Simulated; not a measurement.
Species: the americium ion Am+. Configuration: [Rn] 5f7 7s1. All-electron calculation, non-relativistic Kohn-Sham, exchange-only PBE, spin-polarised, spherical densities, point nucleus; open shells are filled with parallel spins first (spin-orbit coupling, left out, can overturn this in heavy ions); relativity is left out, which matters for an element this heavy. Program: a radial shooting solver on a logarithmic mesh with Libxc functionals.

Unscreened Slater integrals over Kohn-Sham orbitals (cm^-1). They are taken over the spin-up orbitals.

F0(7s,7s): 45423
F0(7s,5f): 58102
G3(7s,5f): 2321.2
F0(7s,6p): 56132
G1(7s,6p): 3844.0
F0(7s,6s): 56798
G0(7s,6s): 2187.5
F0(5f,5f): 168080
F2(5f,5f): 83371
F4(5f,5f): 54344
F6(5f,5f): 39862
F0(5f,6p): 124670
F2(5f,6p): 51867
G2(5f,6p): 30845
G4(5f,6p): 23168
F0(5f,6s): 136210
G3(5f,6s): 33572
F0(6p,6p): 107780
F2(6p,6p): 58810
F0(6p,6s): 114050
G1(6p,6s): 78080
F0(6s,6s): 121840

Derived for the open shells (J is the average intra-shell exchange parameter used in DFT+U). 5f: F4/F2 = 0.652, F6/F2 = 0.478, J = (286 F2 + 195 F4 + 250 F6)/6435 = 6901 cm^-1.

The run behind this needed 0.32 s of wall time on one thread (processor not recorded).
